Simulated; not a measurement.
Values are calculated unless marked as measured or tabulated.
Neutral seaborgium inside a hard spherical wall (all orbitals vanish at R), configuration held at [Rn] 5f14 6d4 7s2 and not refilled when levels cross. Level of theory: scalar-relativistic Kohn-Sham, r2SCAN, spin-polarised, spherical densities, finite nucleus; open shells are filled with parallel spins first (spin-orbit coupling, left out, can overturn this in heavy ions); meta-GGA in the generalised Kohn-Sham scheme; Fermi nuclear charge, rms radius 5.97 fm (estimated from 0.836 A^(1/3) + 0.57 fm) (a radial shooting solver on a logarithmic mesh with Libxc functionals). Eigenvalues in eV for spin up, with the zero of energy where the potential of the charges vanishes at infinity; a dash marks a level that is unbound or too diffuse for the functional's potential to be trusted. A positive occupied level is held by the wall or, in an anion where self-interaction has pushed it up, behind a barrier. The pressure on the wall is -dE/dV.

R (bohr),E (hartree),kinetic (hartree),e(6p),e(5f),e(7s),e(6d),"e(7p, empty)","e(7d, empty)",pressure (GPa)
free,-40459.5381,51261.593,-41.997,-30.084,-7.859,-4.674,-1.125,-,0
15,-40459.5381,51261.593,-41.997,-30.084,-7.859,-4.673,-1.119,1.584,< 0.0001
8,-40459.5346,51261.629,-41.809,-29.892,-7.716,-4.509,-0.575,5.697,0.164
7,-40459.5255,51261.704,-41.493,-29.563,-7.464,-4.233,0.060,7.988,0.768
6,-40459.4927,51261.932,-40.703,-28.731,-6.780,-3.534,1.546,12.087,3.80
5,-40459.3713,51262.626,-38.844,-26.722,-4.862,-1.803,5.269,20.276,20.6
4,-40458.8881,51264.929,-34.688,-22.044,1.021,2.641,15.641,38.840,134
3.5,-40458.1841,51268.044,-30.855,-17.586,8.265,7.397,27.520,57.330,394
2.5,-40451.8781,51294.761,-10.906,4.707,58.184,35.482,99.360,153.13,5730
2,-40436.5763,51355.329,23.630,37.044,150.33,84.283,216.94,294.40,32200

Cost: 10 timed runs behind this took 0.24 to 0.29 s of wall time each (median 0.26 s), on one thread (processor not recorded).
